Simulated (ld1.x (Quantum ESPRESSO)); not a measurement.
# Pseudopotential generation for cerium: TM semilocal, LDA (PZ), scalar-relativistic.

The input file (ld1.x (Quantum ESPRESSO) 7.5):

```
&input
   title='Ce', zed=58., rel=1, dft='PZ', iswitch=3,
   config='[Xe] 4f1 5d1 6s2 6p0',
   nld=4, rlderiv=3.25, eminld=-10.0, emaxld=5.0, deld=0.04
 /
 &inputp
   pseudotype=1, tm=.true., lloc=2,
   nlcc=.true., rcore=0.60,
   file_pseudopw='Ce.pp', file_wfcaegen='ae.wfc', file_wfcncgen='nc.wfc'
 /
4
5S  1  0   2.00   0.00  2.45  2.45  0.0
5P  2  1   6.00   0.00  3.00  3.00  0.0
4F  4  3   1.00   0.00  1.30  1.30  0.0
4D  3  2  10.00   0.00  0.75  0.75  0.0
 &test
   configts(1)='4d10 4f1 5s2 5p6 5d1 6s2 6p0'
 /
```

Command:

```bash
ld1.x < Ce.in > Ce.out
```

The program printed (shortened: banner, matrices, multipoles, cross overlaps and the repeated all-electron block are left out):

```
Program LD1 v.7.5
     --------------------------- All-electron run ----------------------------

     Ce
     scalar relativistic calculation

     atomic number is 58.00
     dft =PZ   lsd =0 sic =0 latt =0  beta=0.20 tr2=1.0E-14
     Exchange-correlation= PZ
                           (   1   1   0   0   0   0   0)
     mesh =1255 r(mesh) = 100.94310 a.u. xmin = -7.00 dx = 0.01250
     1 Ry =  13.60569312 eV, c = 137.03599908

     n l     nl                  e(Ry)          e(Ha)          e(eV)
     1 0     1S 1( 2.00)     -2956.8433     -1478.4216    -40229.9022
     2 0     2S 1( 2.00)      -473.5142      -236.7571     -6442.4895
     2 1     2P 1( 6.00)      -424.2900      -212.1450     -5772.7598
     3 0     3S 1( 2.00)      -101.9295       -50.9647     -1386.8211
     3 1     3P 1( 6.00)       -86.2732       -43.1366     -1173.8062
     4 0     4S 1( 2.00)       -20.5960       -10.2980      -280.2223
     4 1     4P 1( 6.00)       -15.4807        -7.7404      -210.6263
     3 2     3D 1(10.00)       -63.9749       -31.9874      -870.4224
     5 0     5S 1( 2.00)        -2.9931        -1.4965       -40.7227
     5 1     5P 1( 6.00)        -1.7124        -0.8562       -23.2990
     4 2     4D 1(10.00)        -8.1169        -4.0585      -110.4361
     4 3     4F 1( 1.00)        -0.4123        -0.2061        -5.6096
     5 2     5D 1( 1.00)        -0.2340        -0.1170        -3.1835
     6 0     6S 1( 2.00)        -0.2856        -0.1428        -3.8859
     6 1     6P 1( 0.00)        -0.1037        -0.0519        -1.4116

     final scf error:  9.7E-15 reached in  29 iterations

     Etot =  -17707.775999 Ry,   -8853.887999 Ha, -240926.566130 eV

     Ekin =   18764.819858 Ry,    9382.409929 Ha,  255308.380501 eV
     Encl =  -42907.120808 Ry,  -21453.560404 Ha, -583781.118502 eV
     Eh   =    6839.715353 Ry,    3419.857677 Ha,   93059.068145 eV
     Exc  =    -405.190403 Ry,    -202.595201 Ha,   -5512.896274 eV

     normalization and overlap integrals

     s(1S/1S) =  1.000000  <r> =   0.0246  <r2> =    0.0008  r(max) =   0.0158
     s(2S/2S) =  1.000000  <r> =   0.1053  <r2> =    0.0131  r(max) =   0.0887
     s(2P/2P) =  1.000000  <r> =   0.0924  <r2> =    0.0104  r(max) =   0.0717
     s(3S/3S) =  1.000000  <r> =   0.2790  <r2> =    0.0889  r(max) =   0.2534
     s(3P/3P) =  1.000000  <r> =   0.2770  <r2> =    0.0889  r(max) =   0.2502
     s(4S/4S) =  1.000000  <r> =   0.6377  <r2> =    0.4589  r(max) =   0.5928
     s(4P/4P) =  1.000000  <r> =   0.6752  <r2> =    0.5185  r(max) =   0.6154
     s(3D/3D) =  1.000000  <r> =   0.2537  <r2> =    0.0759  r(max) =   0.2049
     s(5S/5S) =  1.000000  <r> =   1.5148  <r2> =    2.5796  r(max) =   1.3697
     s(5P/5P) =  1.000000  <r> =   1.7601  <r2> =    3.5154  r(max) =   1.5327
     s(4D/4D) =  1.000000  <r> =   0.7448  <r2> =    0.6434  r(max) =   0.6551
     s(4F/4F) =  1.000000  <r> =   1.1023  <r2> =    1.6174  r(max) =   0.7061
     s(5D/5D) =  1.000000  <r> =   2.9467  <r2> =   10.4843  r(max) =   2.1751
     s(6S/6S) =  1.000000  <r> =   4.2993  <r2> =   20.9289  r(max) =   3.6769
     s(6P/6P) =  1.000000  <r> =   5.8231  <r2> =   38.7733  r(max) =   4.9016

     ------------------------ End of All-electron run ------------------------

     --------------------- Generating NC pseudopotential ---------------------

      Generating local pot.: lloc=2, matching radius rcloc =   0.7500

      Computing core charge for nlcc:

       r > 0.60 : true rho core
       r < 0.60 : rho core = a sin(br)/r    a=  37.80  b=   3.68

      Integrated core pseudo-charge :  13.91

      Wfc   5S  rcut= 2.434  Using Troullier-Martins method

      Wfc   5P  rcut= 2.973  Using Troullier-Martins method

      Wfc   4F  rcut= 1.303  Using Troullier-Martins method

     ------------------- End of pseudopotential generation -------------------

     Computing logarithmic derivative in   3.26522

       Warning: n=3, l=1 expected 1 nodes, found 0
       Setting wfc to zero for this iteration
       (This warning will only be printed once per wavefunction)

     Computing logarithmic derivative in   3.26522
     Computing the partial wave expansion
     R is outside the sphere for l=    0 j= 0.00
     R is outside the sphere for l=    1 j= 0.00
       no projector for channel:   2
     R is outside the sphere for l=    3 j= 0.00

     ---------------------- Testing the pseudopotential ----------------------

     Ce
     scalar relativistic calculation

     atomic number is 58.00   valence charge is 22.00
     dft =PZ   lsd =0 sic =0 latt =0  beta=0.20 tr2=1.0E-14
     mesh =1255 r(mesh) = 100.94310 xmin = -7.00 dx = 0.01250

     n l     nl             e AE (Ry)        e PS (Ry)    De AE-PS (Ry)
     3 2     4D   1(10.00)       -8.11691       -8.11701        0.00010
     4 3     4F   1( 1.00)       -0.41230       -0.41227       -0.00003
     1 0     5S   1( 2.00)       -2.99306       -2.99306       -0.00000
     2 1     5P   1( 6.00)       -1.71244       -1.71244        0.00000
     4 2     5D   1( 1.00)       -0.23398       -0.23581        0.00183
     2 0     6S   1( 2.00)       -0.28561       -0.36479        0.07918  !
     3 1     6P   1( 0.00)       -0.10375       -0.10375        0.00000

     eps = 7.3E-15  iter = 21

     Etot =  -17707.775999 Ry,   -8853.887999 Ha, -240926.566130 eV
     Etotps =  -455.186036 Ry,    -227.593018 Ha,   -6193.121524 eV

     Ekin =     262.092174 Ry,     131.046087 Ha,    3565.945687 eV
     Encl =    -988.223107 Ry,    -494.111553 Ha,  -13445.460324 eV
     Ehrt =     334.820028 Ry,     167.410014 Ha,    4555.458559 eV
     Ecxc =     -72.620302 Ry,     -36.310151 Ha,    -988.049549 eV
     (Ecc =     -27.691346 Ry,     -13.845673 Ha,    -376.759955 eV)
     Epseu=       8.745170 Ry,       4.372585 Ha,     118.984103 eV

     ---------------------- End of pseudopotential test ----------------------
```

The potential misses its own reference levels by up to 1.1 eV, so it is not fit for use. ld1.x takes every shell without a wave as core, so the model core holds the 5d, 6s electrons as well and exchange and correlation see them twice. This cancels in the reference configuration, but the file is broken for other ones, and its errors say nothing about a proper core correction.

Generation and configuration tests took about 8.1 s on one core of a shared server CPU.

Transferability test of the new file with ld1.x, input:

```
&input
   title='Ce', zed=58., rel=1, dft='PZ', iswitch=2,
   config='[Xe] 4f1 5d1 6s2 6p0'
 /
 &test
   file_pseudo='Ce.pp', nconf=10,
   configts(1)='4d10 4f1 5s2 5p6 5d1 6s2 6p0',
   configts(2)='4d10 4f1 5s2 5p6 5d1 6s1 6p0',
   configts(3)='4d10 4f1 5s2 5p6 5d1 6s0 6p0',
   configts(4)='4d10 4f1 5s2 5p6 5d0 6s0 6p0',
   configts(5)='4d10 4f1 5s2 5p6 5d2 6s0 6p0',
   configts(6)='4d10 4f1 5s2 5p6 5d0 6s2 6p1',
   configts(7)='4d10 4f1 5s2 5p6 5d1 6s1 6p1',
   configts(8)='4d9 4f1 5s2 5p6 5d1 6s2 6p0',
   configts(9)='4d10 4f1 5s2 5p6 5d1 6s2 6p0', lsdts(9)=1,
   configts(10)='4d10 4f1 5s2 5p6 5d1 6s1 6p0', lsdts(10)=1
 /
```

```bash
ld1.x < Ce.test.in > Ce.test.out
```

Pseudopotential blocks of its output, shortened (energy terms left out; the distinct warnings before each block abridged to one line each):

```
     Warning: convergence not achieved
     Warning: n=1, l=0 expected 0 nodes, found 1
     Warning: n=2, l=0 expected 1 nodes, found 0
     Warning: n=2, l=1 expected 0 nodes, found 1
     ---------------------- Testing the pseudopotential ----------------------

     n l     nl             e AE (Ry)        e PS (Ry)    De AE-PS (Ry)
     3 2     4D   1(10.00)       -8.11691       -0.00000       -8.11691  !
     4 3     4F   1( 1.00)       -0.41230       -0.00000       -0.41230  !
     1 0     5S   1( 2.00)       -2.99306       -0.00000       -2.99306  !
     2 1     5P   1( 6.00)       -1.71244       -0.00518       -1.70726  !
     4 2     5D   1( 1.00)       -0.23398       -0.06984       -0.16415  !
     2 0     6S   1( 2.00)       -0.28561       -0.36109        0.07548  !
     3 1     6P   1( 0.00)       -0.10375       -0.10375        0.00000

     eps = 2.4E+00  iter =201

     Etot =  -17707.775999 Ry,   -8853.887999 Ha, -240926.566130 eV
     Etotps =  -188.209493 Ry,     -94.104747 Ha,   -2560.720606 eV

     ---------------------- End of pseudopotential test ----------------------

          ---------------------- Testing the pseudopotential ----------------------

     n l     nl             e AE (Ry)        e PS (Ry)    De AE-PS (Ry)
     3 2     4D   1(10.00)       -8.55824       -8.65202        0.09379  !
     4 3     4F   1( 1.00)       -0.85206       -0.93622        0.08416  !
     1 0     5S   1( 2.00)       -3.43255       -3.50726        0.07471  !
     2 1     5P   1( 6.00)       -2.15005       -2.21900        0.06896  !
     4 2     5D   1( 1.00)       -0.64338       -0.70219        0.05880  !
     2 0     6S   1( 1.00)       -0.64334       -0.79800        0.15466  !
     3 1     6P   1( 0.00)       -0.41272       -0.12382       -0.28890  !

     eps = 1.6E-15  iter = 20

     Etot =  -17707.315125 Ry,   -8853.657562 Ha, -240920.295617 eV
     Etotps =  -454.610081 Ry,    -227.305040 Ha,   -6185.285249 eV
     dEtot_ae =       0.460874 Ry
     dEtot_ps =    -266.400588 Ry,   Delta E=     266.861462 Ry

     ---------------------- End of pseudopotential test ----------------------

          ---------------------- Testing the pseudopotential ----------------------

     n l     nl             e AE (Ry)        e PS (Ry)    De AE-PS (Ry)
     3 2     4D   1(10.00)       -9.07053       -9.29105        0.22052  !
     4 3     4F   1( 1.00)       -1.36104       -1.55644        0.19540  !
     1 0     5S   1( 2.00)       -3.94017       -4.10919        0.16901  !
     2 1     5P   1( 6.00)       -2.65311       -2.80723        0.15411  !
     4 2     5D   1( 1.00)       -1.10481       -1.23869        0.13388  !
     2 0     6S   1( 0.00)       -1.02373       -0.59017       -0.43356  !
     3 1     6P   1( 0.00)       -0.74112       -0.23146       -0.50966  !

     eps = 6.9E-15  iter = 17

     Etot =  -17706.481184 Ry,   -8853.240592 Ha, -240908.949275 eV
     Etotps =  -453.569770 Ry,    -226.784885 Ha,   -6171.131095 eV
     dEtot_ae =       1.294815 Ry
     dEtot_ps =    -265.360276 Ry,   Delta E=     266.655091 Ry

     ---------------------- End of pseudopotential test ----------------------

          ---------------------- Testing the pseudopotential ----------------------

     n l     nl             e AE (Ry)        e PS (Ry)    De AE-PS (Ry)
     3 2     4D   1(10.00)       -9.85278      -10.08432        0.23154  !
     4 3     4F   1( 1.00)       -2.13017       -2.33713        0.20697  !
     1 0     5S   1( 2.00)       -4.69669       -4.87753        0.18085  !
     2 1     5P   1( 6.00)       -3.38786       -3.55593        0.16807  !
     4 2     5D   1( 0.00)       -1.74963       -1.90874        0.15911  !
     2 0     6S   1( 0.00)       -1.52086       -1.89357        0.37271  !
     3 1     6P   1( 0.00)       -1.17319       -0.44313       -0.73007  !

     eps = 6.5E-15  iter = 22

     Etot =  -17705.059867 Ry,   -8852.529934 Ha, -240889.611277 eV
     Etotps =  -452.001561 Ry,    -226.000780 Ha,   -6149.794528 eV
     dEtot_ae =       2.716132 Ry
     dEtot_ps =    -263.792068 Ry,   Delta E=     266.508199 Ry

     ---------------------- End of pseudopotential test ----------------------

          ---------------------- Testing the pseudopotential ----------------------

     n l     nl             e AE (Ry)        e PS (Ry)    De AE-PS (Ry)
     3 2     4D   1(10.00)       -8.40560       -8.59893        0.19333  !
     4 3     4F   1( 1.00)       -0.70350       -0.87214        0.16864  !
     1 0     5S   1( 2.00)       -3.28564       -3.42991        0.14427  !
     2 1     5P   1( 6.00)       -2.01262       -2.14158        0.12896  !
     4 2     5D   1( 2.00)       -0.54490       -0.64576        0.10086  !
     2 0     6S   1( 0.00)       -0.57876       -0.25928       -0.31948  !
     3 1     6P   1( 0.00)       -0.36201       -0.10860       -0.25341  !

     eps = 3.1E-15  iter = 16

     Etot =  -17707.297504 Ry,   -8853.648752 Ha, -240920.055879 eV
     Etotps =  -454.504481 Ry,    -227.252240 Ha,   -6183.848489 eV
     dEtot_ae =       0.478495 Ry
     dEtot_ps =    -266.294988 Ry,   Delta E=     266.773482 Ry

     ---------------------- End of pseudopotential test ----------------------

          BEWARE! Errors in PS-KS equations
     ---------------------- Testing the pseudopotential ----------------------

     n l     nl             e AE (Ry)        e PS (Ry)    De AE-PS (Ry)
     3 2     4D   1(10.00)       -8.34718       -9.25367        0.90649  !
     4 3     4F   1( 1.00)       -0.63666       -1.52574        0.88908  !
     1 0     5S   1( 2.00)       -3.21405       -4.08738        0.87333  !
     2 1     5P   1( 6.00)       -1.92149       -2.77912        0.85764  !
     4 2     5D   1( 0.00)       -0.38488       -0.34496       -0.03992  !
     2 0     6S   1( 2.00)       -0.37502       -0.43069        0.05567  !
     3 1     6P   1( 1.00)       -0.16363       -0.01473       -0.14890  !

     eps = 6.2E-15  iter = 32

     Etot =  -17707.601534 Ry,   -8853.800767 Ha, -240924.192411 eV
     Etotps =  -453.415019 Ry,    -226.707509 Ha,   -6169.025603 eV
     dEtot_ae =       0.174465 Ry
     dEtot_ps =    -265.205526 Ry,   Delta E=     265.379991 Ry

     ---------------------- End of pseudopotential test ----------------------

          Warning: convergence not achieved
     ---------------------- Testing the pseudopotential ----------------------

     n l     nl             e AE (Ry)        e PS (Ry)    De AE-PS (Ry)
     3 2     4D   1(10.00)       -8.20131       -0.77400       -7.42731  !
     4 3     4F   1( 1.00)       -0.49586       -0.00000       -0.49586  !
     1 0     5S   1( 2.00)       -3.07676       -0.00000       -3.07676  !
     2 1     5P   1( 6.00)       -1.79474       -0.00000       -1.79474  !
     4 2     5D   1( 1.00)       -0.30127       -0.00000       -0.30127  !
     2 0     6S   1( 1.00)       -0.33354       -0.00000       -0.33354  !
     3 1     6P   1( 1.00)       -0.14240       -0.00010       -0.14230  !

     eps = 1.2E-03  iter =201

     Etot =  -17707.589798 Ry,   -8853.794899 Ha, -240924.032733 eV
     Etotps =   -87.460362 Ry,     -43.730181 Ha,   -1189.958852 eV
     dEtot_ae =       0.186201 Ry
     dEtot_ps =     100.749131 Ry,   Delta E=    -100.562929 Ry

     ---------------------- End of pseudopotential test ----------------------

          ---------------------- Testing the pseudopotential ----------------------

     n l     nl             e AE (Ry)        e PS (Ry)    De AE-PS (Ry)
     3 2     4D   1( 9.00)       -9.48137       -9.32057       -0.16080  !
     4 3     4F   1( 1.00)       -1.60417       -1.45770       -0.14648  !
     1 0     5S   1( 2.00)       -3.89333       -3.84847       -0.04486  !
     2 1     5P   1( 6.00)       -2.53252       -2.47656       -0.05595  !
     4 2     5D   1( 1.00)       -0.85785       -0.83319       -0.02466  !
     2 0     6S   1( 2.00)       -0.74429       -0.92178        0.17749  !
     3 1     6P   1( 0.00)       -0.47937       -0.17374       -0.30563  !

     eps = 3.8E-15  iter = 26

     Etot =  -17698.998634 Ry,   -8849.499317 Ha, -240807.143999 eV
     Etotps =  -446.477852 Ry,    -223.238926 Ha,   -6074.640636 eV
     dEtot_ae =       8.777365 Ry
     dEtot_ps =    -258.268359 Ry,   Delta E=     267.045723 Ry

     ---------------------- End of pseudopotential test ----------------------

          Warning: convergence not achieved
     ---------------------- Testing the pseudopotential ----------------------

     n l     nl             e AE (Ry)        e PS (Ry)    De AE-PS (Ry)
     3 2     4D   1( 5.00)       -8.13938       -0.00000       -8.13938  !
     4 3     4F   1( 1.00)       -0.43477       -0.00000       -0.43477  !
     1 0     5S   1( 1.00)       -3.01420       -0.00000       -3.01420  !
     2 1     5P   1( 3.00)       -1.73304       -0.03305       -1.69998  !
     4 2     5D   1( 1.00)       -0.25037       -0.18731       -0.06306  !
     2 0     6S   1( 1.00)       -0.29536       -0.47304        0.17768  !
     3 1     6P   1( 0.00)       -0.10852       -0.10852        0.00000
     3 2     4D   2( 5.00)       -8.08440       -0.00000       -8.08440  !
     4 3     4F   2( 0.00)       -0.38040       -0.38040        0.00000
     1 0     5S   2( 1.00)       -2.96317       -0.00000       -2.96317  !
     2 1     5P   2( 3.00)       -1.68362       -0.00912       -1.67450  !
     4 2     5D   2( 0.00)       -0.21206       -0.21206        0.00000
     2 0     6S   2( 1.00)       -0.27289       -0.44425        0.17136  !
     3 1     6P   2( 0.00)       -0.09766       -0.09766        0.00000

     eps = 1.2E+00  iter =201

     Etot =  -17707.799160 Ry,   -8853.899580 Ha, -240926.881256 eV
     Etotps =  -183.249581 Ry,     -91.624791 Ha,   -2493.237564 eV
     dEtot_ae =      -0.023161 Ry
     dEtot_ps =       4.959912 Ry,   Delta E=      -4.983073 Ry

     ---------------------- End of pseudopotential test ----------------------

          ---------------------- Testing the pseudopotential ----------------------

     n l     nl             e AE (Ry)        e PS (Ry)    De AE-PS (Ry)
     3 2     4D   1( 5.00)       -8.58029       -8.67798        0.09770  !
     4 3     4F   1( 1.00)       -0.87514       -0.96203        0.08688  !
     1 0     5S   1( 1.00)       -3.45484       -3.53068        0.07584  !
     2 1     5P   1( 3.00)       -2.17305       -2.24265        0.06960  !
     4 2     5D   1( 1.00)       -0.67047       -0.72540        0.05493  !
     2 0     6S   1( 1.00)       -0.67047       -0.81950        0.14902  !
     3 1     6P   1( 0.00)       -0.43278       -0.12983       -0.30295  !
     3 2     4D   2( 5.00)       -8.52304       -8.60876        0.08572  !
     4 3     4F   2( 0.00)       -0.81567       -0.89425        0.07858  !
     1 0     5S   2( 1.00)       -3.39729       -3.46895        0.07165  !
     2 1     5P   2( 3.00)       -2.11354       -2.18108        0.06754  !
     4 2     5D   2( 0.00)       -0.59700       -0.66691        0.06991  !
     2 0     6S   2( 0.00)       -0.58908       -0.76580        0.17672  !
     3 1     6P   2( 0.00)       -0.36677       -0.11003       -0.25674  !

     eps = 1.1E-15  iter = 20

     Etot =  -17707.365387 Ry,   -8853.682694 Ha, -240920.979477 eV
     Etotps =  -454.654812 Ry,    -227.327406 Ha,   -6185.893848 eV
     dEtot_ae =       0.410611 Ry
     dEtot_ps =    -266.445319 Ry,   Delta E=     266.855930 Ry

     ---------------------- End of pseudopotential test ----------------------
```
